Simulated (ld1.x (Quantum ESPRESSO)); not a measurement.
**Pseudopotential generation for zirconium: RRKJ, PBE, fully relativistic.**

The input file (ld1.x (Quantum ESPRESSO) 7.5):

```
&input
   title='Zr', zed=40., rel=2, dft='PBE', iswitch=3,
   config='[Kr] 4d2 5s1.5 5p0', rel_dist='average',
   nld=5, rlderiv=3.90, eminld=-3.0, emaxld=5.0, deld=0.02
 /
 &inputp
   pseudotype=2, tm=.false., rho0=0.01, lloc=-2, rcloc=2.85,
   nlcc=.true., rcore=2.80,
   file_pseudopw='Zr.UPF', file_wfcaegen='ae.wfc', file_wfcncgen='nc.wfc', file_beta='beta', file_chi='chi'
 /
3
5S  1  0   1.50   0.00  2.80  2.80  0.0
5P  2  1   0.00   0.00  3.60  3.60  0.0
4D  3  2   2.00   0.00  2.90  2.90  0.0
 &test
   configts(1)='4d2 5s1.5 5p0'
 /
```

Command:

```bash
ld1.x < Zr.in > Zr.out
```

The program printed (shortened: banner, matrices, multipoles, cross overlaps and the repeated all-electron block are left out):

```
[... start of the log left out ...]
      Generating local potential from pseudized AE potential:
      Matching radius rcloc =   2.8500
      Enforcing V''(0)=0 (lloc=-2)

      Local pseudo, rcloc= 2.818 Estimated cut-off energy=     4.08 Ry

      Computing core charge for nlcc:

       r > 2.82 : true rho core
       r < 2.82 : rho core = a sin(br)/r    a=   0.25  b=   1.00

      Integrated core pseudo-charge :   0.83

     Fully relativistic calculation: |psi|^2

     Wfc 5S LC norm =  0.99996933 SC norm =  0.00002953 missing  0.00000113

     Wfc 5P LC norm =  0.99998135 SC norm =  0.00001852 missing  0.00000013

     Wfc 5P LC norm =  0.99998203 SC norm =  0.00001567 missing  0.00000229

     Wfc 4D LC norm =  0.99991870 SC norm =  0.00008128 missing  0.00000002

     Wfc 4D LC norm =  0.99992024 SC norm =  0.00007912 missing  0.00000064
     Message from routine compute phi:
     negative determinant

      ld=   0.145294 f2ae -0.377651 faenor  0.283523
           0        1226        1225   100.59680984555783

 %%%%%%%%%%%%%%%%%%%%%%%%%%%%%%%%%%%%%%%%%%%%%%%%%%%%%%%%%%%%%%%%%%%%%%%%%%%%%%
     Error in routine compute_chi (1):
     n is too large
 %%%%%%%%%%%%%%%%%%%%%%%%%%%%%%%%%%%%%%%%%%%%%%%%%%%%%%%%%%%%%%%%%%%%%%%%%%%%%%

     stopping ...
```

The run stopped because the Bessel-function wave could not be built (negative determinant in compute_phi), and the routine for χ then failed on it.

The run took about 0.15 s on one core of a shared server CPU.
